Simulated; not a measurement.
Rn II, configuration [Hg] 6p5. Calculated with a radial shooting solver on a logarithmic mesh with Libxc functionals: scalar-relativistic Kohn-Sham, SCAN, spin-polarised, spherical densities, finite nucleus; open shells are filled with parallel spins first (spin-orbit coupling, left out, can overturn this in heavy ions); meta-GGA in the generalised Kohn-Sham scheme; Fermi nuclear charge, rms radius 5.6915 fm.

Local quantities along the radius. ELF = 1/(1 + alpha^2) is the electron localisation function; alpha = (tau - tau_W)/tau_unif compares the Pauli kinetic energy density with that of the uniform gas (summed over spins); -r V(r) is the screened charge that the Kohn-Sham potential of spin up presents (atomic units). tau is taken from the large components.

r (bohr),ELF,alpha,-r V(r)
0.00124,0.999,0.02380,85.34
0.001681,0.999,0.02760,85.08
0.00226,0.999,0.03345,84.75
0.003062,0.998,0.04341,84.28
0.004117,0.996,0.06048,83.69
0.00558,0.991,0.09412,82.88
0.007502,0.974,0.1633,81.86
0.01017,0.903,0.3283,80.54
0.01378,0.664,0.7120,78.66
0.01853,0.378,1.282,76.65
0.02511,0.375,1.292,73.69
0.03376,0.617,0.7883,70.70
0.04575,0.743,0.5878,66.51
0.062,0.562,0.8828,60.87
0.08336,0.349,1.365,56.04
0.113,0.593,0.8289,50.02
0.1519,0.692,0.6670,43.28
0.2059,0.329,1.427,35.91
0.279,0.514,0.9730,28.54
0.3751,0.716,0.6301,22.32
0.5084,0.418,1.180,16.72
0.6835,0.411,1.196,11.49
0.9263,0.670,0.7022,8.329
1.245,0.432,1.147,5.818
1.688,0.416,1.184,3.455
2.287,0.709,0.6410,2.748
3.075,0.639,0.7522,2.299
4.168,0.232,1.818,0.9101
5.604,0.014,8.429,1.169
7.595,0.000,87.94,1.054

On this mesh the ELF has minima near r = 0.022, 0.083, 0.24, 0.59, 1.4 bohr, which separate the shells, and maxima near 0.046 (0.74), 0.13 (0.70), 0.38 (0.72), 0.93 (0.67), 2.6 (0.73).

Run time: the calculation behind this took 0.55 s of wall time on one thread (processor not recorded).
